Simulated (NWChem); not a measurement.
Species: AlH₂SClF₂; SMILES of its parts S.[F][Al]([F])[Cl]

```xyz
7

Al     0.5541     0.2472    -0.0086
F      1.4065    -0.0667    -1.3947
F      1.3256    -0.0536     1.4298
Cl    -0.8953     1.7891    -0.0278
S     -0.9432    -1.7607    -0.0731
H     -0.0283    -2.6955     0.2631
H     -1.4529    -1.6789     1.1738
```
Atoms are numbered in this order, from 1.

All runs: NWChem. Pople sets run with spherical d functions. Coordinates come from a B3LYP/6-31G* (spherical d) optimisation.

For level LDA (Slater exchange, VWN5)/6-31G*:

```
Property                     Result
---------------------------  ------
highest occupied level (eV)   -7.56
orbital gap (eV)               5.56
```

Q: How do the values read with level LC-wPBE (HJS exchange hole, range parameter 0.4 per bohr)/6-31G* instead?

A: 
- highest occupied level (eV) = -11.81
- orbital gap (eV) = 13.32
